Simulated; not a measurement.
Values are calculated unless marked as measured or tabulated.
Rg I, 111 electrons, occupied as [Rn] 5f14 6d10 7s1 (a chosen configuration; the ground configuration is not known).

Level of theory: Dirac Kohn-Sham, PBE, spin-unpolarised, spherical densities, finite nucleus; Fermi nuclear charge, rms radius 6.05 fm (estimated from 0.836 A^(1/3) + 0.57 fm) (a radial shooting solver on a logarithmic mesh with Libxc functionals).

Energy parts (Ry):
| part | energy |
|---|---|
| total | -92394.7835 |
| kinetic | 130514.5949 |
| electron-nucleus | -254626.7086 |
| Hartree | 33098.0642 |
| exchange-correlation | -1380.7339 |

Orbitals (lengths in bohr, moments of r in powers of bohr; <r^-3> diverges for s and p1/2):
| orbital | occ. | eigenvalue (Ry) | <r^-3> | <r> | <r^4> | <1/r> | small-component weight |
|---|---|---|---|---|---|---|---|
| 1s1/2 | 2 | -13723.08 | - | 0.009997 | 6.627e-08 | 181.6 | 2.01e-01 |
| 2s1/2 | 2 | -2774.926 | - | 0.04099 | 7.993e-06 | 48.51 | 4.95e-02 |
| 2p1/2 | 2 | -2704.323 | - | 0.03187 | 4.174e-06 | 49.16 | 5.02e-02 |
| 2p3/2 | 4 | -1947.368 | 71560 | 0.04508 | 0.00001222 | 28.44 | 3.81e-02 |
| 3s1/2 | 2 | -740.8333 | - | 0.1085 | 0.0002878 | 17.03 | 1.74e-02 |
| 3p1/2 | 2 | -705.8757 | - | 0.1003 | 0.0002320 | 17.09 | 1.75e-02 |
| 3p3/2 | 4 | -523.3300 | 19360 | 0.1239 | 0.0005028 | 11.58 | 1.39e-02 |
| 3d3/2 | 4 | -467.9970 | 3507 | 0.1056 | 0.0003030 | 11.48 | 1.38e-02 |
| 3d5/2 | 6 | -436.4317 | 2352 | 0.1120 | 0.0003688 | 10.64 | 1.30e-02 |
| 4s1/2 | 2 | -209.8741 | - | 0.2330 | 0.005420 | 7.246 | 6.76e-03 |
| 4p1/2 | 2 | -192.7281 | - | 0.2284 | 0.005220 | 7.176 | 6.69e-03 |
| 4p3/2 | 4 | -140.9480 | 5652 | 0.2715 | 0.01015 | 5.303 | 5.30e-03 |
| 4d3/2 | 4 | -114.1294 | 999.4 | 0.2630 | 0.009653 | 5.135 | 5.07e-03 |
| 4d5/2 | 6 | -105.6807 | 646.1 | 0.2745 | 0.01134 | 4.837 | 4.79e-03 |
| 4f5/2 | 6 | -70.46337 | 175.2 | 0.2539 | 0.009365 | 4.622 | 4.43e-03 |
| 4f7/2 | 8 | -67.98854 | 158.9 | 0.2593 | 0.01009 | 4.511 | 4.31e-03 |
| 5s1/2 | 2 | -53.42941 | - | 0.4622 | 0.07947 | 3.340 | 2.54e-03 |
| 5p1/2 | 2 | -45.79818 | - | 0.4700 | 0.08696 | 3.240 | 2.43e-03 |
| 5p3/2 | 4 | -31.11706 | 1594 | 0.5552 | 0.1687 | 2.514 | 1.87e-03 |
| 5d3/2 | 4 | -19.96609 | 253.5 | 0.5888 | 0.2264 | 2.309 | 1.63e-03 |
| 5d5/2 | 6 | -17.87558 | 160.3 | 0.6146 | 0.2690 | 2.186 | 1.52e-03 |
| 6s1/2 | 2 | -9.16779 | - | 0.9544 | 1.452 | 1.470 | 7.35e-04 |
| 6p1/2 | 2 | -6.47331 | - | 1.023 | 1.982 | 1.356 | 6.40e-04 |
| 5f5/2 | 6 | -4.81530 | 31.43 | 0.7233 | 0.6319 | 1.801 | 1.08e-03 |
| 5f7/2 | 8 | -4.38732 | 27.94 | 0.7411 | 0.7021 | 1.753 | 1.04e-03 |
| 6p3/2 | 4 | -3.53940 | 293.5 | 1.266 | 4.800 | 1.037 | 4.21e-04 |
| 7s1/2 | 1 | -0.61672 | - | 2.577 | 92.75 | 0.4980 | 9.51e-05 |
| 6d3/2 | 4 | -0.60043 | 25.98 | 1.761 | 24.90 | 0.7435 | 2.18e-04 |
| 6d5/2 | 6 | -0.40025 | 14.49 | 1.944 | 40.70 | 0.6744 | 1.80e-04 |

The highest occupied level is 6d5/2 at -5.446 eV. The electron density at the nucleus is 3.199e+07 e/bohr^3. Summed over all electrons, <r^2> = 78.87 bohr^2, which gives a Langevin (diamagnetic) susceptibility term of -62.5 x 10^-6 cm^3/mol. The density falls to 0.001 e/bohr^3 at r = 4.37 bohr.

Time and hardware: the run behind this took 0.23 s of wall time on one thread (processor not recorded).
